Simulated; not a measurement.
Input (B2PLYP/def2-TZVPD):

Input:
```yaml
crystal:
  periodic: [false, false, false]
  atoms:
    - {symbol: Cd, position_ang: [0.75928621, 0.05687892, -0.07853786]}
    - {symbol: Br, position_ang: [-0.80994822, 1.80832068, -1.40510809]}
    - {symbol: Br, position_ang: [-0.23135859, -1.88632606, 1.51281715]}
basis:
  gaussian:
    orbitals: def2-TZVPD
hamiltonian:
  xc: {name: B2PLYP}
total_charge: -1
magnetization: {spin_polarized: true, initial_magnetization: 1}
correlation: {electrons: outside_noble_gas}
```

Output:

```
Functional definition: B2PLYP
integrals: 0.23 GiB planned
1094 factors; integrals over basis functions are off by at most 8.5e-4 eV
mean field: 1.50 GiB planned
mean field evaluation 1: about -144627.9296 eV, gradient 1.2e1 eV
mean field evaluation 2: about -144628.0800 eV, gradient 1.2e1 eV
mean field evaluation 4: about -144628.7405 eV, gradient 1.4e0 eV
mean field evaluation 8: about -144628.7651 eV, gradient 8.4e-2 eV
mean field evaluation 16: about -144628.7653 eV, gradient 3.0e-4 eV
mean field -144628.76529836 eV, -5315.0090918168 hartree, gradient 6.2e-6 eV, S^2 0.753952; 0 other end points of the search recorded, 0 dependent functions left out
32 core orbitals not correlated
reference -144628.76544356 eV, -5315.0090971525 hartree; 14, 13 occupied and 108, 109 virtual orbitals, 1094 factors
second order -21.20493061 eV of doubles, -0.00000000 eV of singles
Total energy: -144634.49077482 eV, -5315.2194991957 hartree
```

The spin state was set by rule; other spins were not relaxed.
